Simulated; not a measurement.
Q: The tennessine ion Ts2+ is in [Rn] 5f14 6d10 7s2 7p3. All-electron calculation, scalar-relativistic Kohn-Sham, r2SCAN, spin-polarised, spherical densities, finite nucleus; meta-GGA in the generalised Kohn-Sham scheme; Fermi nuclear charge, rms radius of each element as measured or else 0.836 A^(1/3) + 0.57 fm. Program: a radial shooting solver on a logarithmic mesh with Libxc functionals. Open shells are filled with parallel spins first. One electron is removed from 7s, 6p, 6d, 7p in turn, with full relaxation. Which removal costs least, and what does each cost?

A: 7p 26.772 eV; 7s 45.911 eV; 6d 55.839 eV; 6p 130.36 eV. The 7p electron leaves first.

Cost: 5 timed runs behind this took 0.74 to 0.77 s of wall time each (median 0.76 s), on one thread (processor not recorded).
